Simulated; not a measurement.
Reaction (redistribution): `C[S][SnH2][Cl]` + `CO[SiH2]S` → `C[O][SnH]([Cl])[S]C` + `[SiH3]S`

Gas-phase electronic energies from the program, PBE0-D4/def2-TZVP geometries. CCSD(T)/CBS adds triple-zeta CCSD(T) − MP2 to the extrapolated MP2 energy (def2 sets, frozen cores). This one scheme is used for every species. Functionals use def2-TZVPP. Elements past krypton have def2 core potentials. For Sn outer-core shells are correlated without core-valence functions, which leaves a few kJ/mol of doubt a bond. One conformer a species, not always the lowest.

`C[S][SnH2][Cl]`:

```xyz
9

C     0.976    0.905   -0.934
S     0.392    1.199    0.762
Sn   -1.056   -0.668    0.996
Cl    0.242   -2.590    0.686
H     1.486   -0.055   -1.011
H     0.159    0.956   -1.654
H     1.687    1.701   -1.154
H    -1.685   -0.715    2.572
H    -2.201   -0.734   -0.264
```

`CO[SiH2]S`:

```xyz
10

C     1.499   -0.346    0.670
O     0.125   -0.033    0.730
Si   -0.720    0.485   -0.576
S    -2.788    0.543   -0.117
H     1.779   -0.826    1.609
H     1.721   -1.035   -0.153
H     2.108    0.556    0.545
H    -0.442   -0.430   -1.715
H    -0.368    1.880   -0.947
H    -2.914   -0.793   -0.045
```

`C[O][SnH]([Cl])[S]C`:

```xyz
13

C     0.065   -1.117   -2.349
O    -1.059   -0.395   -1.893
Sn   -0.968    0.651   -0.256
Cl    0.750    2.218   -0.492
S    -0.314   -0.815    1.501
C     0.579    0.329    2.597
H    -0.249   -1.712   -3.209
H     0.874   -0.449   -2.669
H     0.461   -1.798   -1.586
H    -2.441    1.485   -0.140
H     1.345    0.880    2.053
H    -0.101    1.020    3.092
H     1.057   -0.297    3.350
```

`[SiH3]S`:

Z-matrix (Å, degrees):
```
Si
S 1 2.137
H 1 1.485 2 111.6
H 1 1.485 2 111.6 3 -122.0
H 1 1.482 2 104.8 3 119.0
H 2 1.344 1 94.7 3 60.9
```

```tsv
level	ΔE (kJ/mol)
PBE0	73.3
CCSD/def2-TZVPP	74.0
HF/def2-QZVPP	84.9
CCSD/CBS(def2)	69.2
```

**Question.** What does CCSD(T)/CBS give? (An estimate is asked.)

**Answer.** The program gave: +65.2 kJ/mol. The listed levels differ from it by 8.1, 8.8, 19.7, 4.0 kJ/mol.

Largest T1 diagnostic among the species: 0.013.

The D4 term adds −3.7 kJ/mol with B3LYP and −2.3 kJ/mol with PBE0; it sums over pairs of atoms, weighted by their polarisabilities, and B3LYP, whose exchange is more repulsive, gets the larger term. In def2-TZVPP, CCSD(T) changes the Hartree–Fock value by −15.3 kJ/mol (the triples alone add −4.0 kJ/mol) and MP2 changes it by −15.2 kJ/mol.

B3LYP here is the variant with VWN-RPA as its local correlation; programs differ in this.

CCSD(T)/CBS has its own doubt, a few kJ/mol and more with outer-core shells, so smaller differences from it don't rank the levels.

Wall-clock times of runs on species here (6 to 13 atoms): PBE0-D4/def2-TZVPP single point (4 runs), 2.4 to 6 s each on 2 threads, plus one NVIDIA H100 GPU for one of the runs; MP2/def2-QZVPP single point (3 runs), 5.5 to 6.5 s each on 2 threads, plus one NVIDIA H100 GPU for 2 of the runs; CCSD(T)/def2-TZVPP single point (4 runs), 2 to 8 s each on 2 threads, plus one NVIDIA H100 GPU for 3 of the runs; CCSD(T)/def2-QZVPP single point, 14 s on one NVIDIA H100 GPU, with 2 threads; PBE0-D4/def2-TZVP relaxation (4 runs), 7.5 to 72 s each on 2 threads, plus one NVIDIA H100 GPU for 2 of the runs; PBE0-D4/def2-TZVP vibrational analysis (3 runs), 28 s to 5.9 min each on 2 threads, plus one NVIDIA H100 GPU for one of the runs. The processor was AMD EPYC 7R13 (where recorded). Some hosts and some GPUs were shared with other jobs. The program was a development build.
